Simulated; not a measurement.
Ionisation ladder of uranium, from U88+ to U91+. Each ion is in the ground configuration listed by NIST, and IE = E(next ion) - E(this ion), with E = 0 for the bare nucleus. Calculated with a radial shooting solver on a logarithmic mesh with Libxc functionals: Dirac Kohn-Sham, BLYP, spin-unpolarised, spherical densities, finite nucleus; Fermi nuclear charge, rms radius 5.8571 fm.

| species | configuration | E (hartree) | IE, Delta-SCF (eV) | <r> HOMO (bohr) | IE, NIST (eV) | kind | error (eV) |
|---|---|---|---|---|---|---|---|
| U88+ | [He] 2s2 | -12042.0555 | 32509 | 0.0545 | 32400 | theory | +108.5 |
| U89+ | [He] 2s1 | -10847.3893 | 32905 | 0.0543 | 32837 | theory | +68.3 |
| U90+ | [He] | -9638.1607 | 130329 | 0.0136 | 129570 | theory | +758.6 |
| U91+ | 1s1 | -4848.6751 | 131939 | 0.0135 | 131816.2 | theory | +123.0 |

Reference values: NIST Atomic Spectra Database (exp. = measured, semi-emp. = semi-empirical, theory = theoretical value adopted there). Errors are taken from the NIST values before rounding. The ionisation energy per charge of the ion left behind rises most, in proportion, at U90+ ([He]), from 365.61 to 1432.2 eV. Spin polarisation and multiplet splitting are left out, so open shells lie too high by an amount that depends on their filling.

Beside tabulated values, note that spin-unpolarised runs miss the spin-polarisation part of the exchange energy of open shells.

Run times: 4 timed runs behind this took 0.01 to 0.03 s of wall time each, on one thread (processor not recorded).
